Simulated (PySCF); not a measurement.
CdF$_{2}$ (SMILES [F][Cd][F]), singlet, at a GFN2-xTB geometry (strongly bent here, whereas the free molecule is linear and has no dipole moment at equilibrium) (core potentials on Cd), atoms displaced at random by about 0.03 Å a coordinate.

PySCF was given this input:
```python
from pyscf import gto, scf, dft

mol = gto.Mole()
mol.atom = '''
    Cd    0.36778978   -0.00168084   -0.10634122
    F    -1.01949040    1.15167786   -0.74243048
    F    -0.66347710   -1.08100715    1.26864834
'''
mol.basis = 'def2-svp'
mol.ecp = {'Cd': 'def2-svp'}
mol.verbose = 4
mol.build()

mf = dft.RKS(mol)
mf.xc = 'pbe'
mf.kernel()
g = mf.nuc_grad_method()
grad = g.kernel()
```

### Question
What dipole moment does PBE/def2-SVP, gradient run with PySCF give?

### Answer
5.17 D

### Question
What is the computed nuclear repulsion energy (PBE/def2-SVP, gradient)?

### Answer
110.8912 Eh

### Question
Predict the HOMO energy from PBE/def2-SVP, gradient.

### Answer
-6.90 eV

### Question
Give the number of basis functions at the level PBE/def2-SVP, gradient.

### Answer
59

### Question
Give the total energy at the level PBE/def2-SVP, gradient.

### Answer
-367.038230 Ha
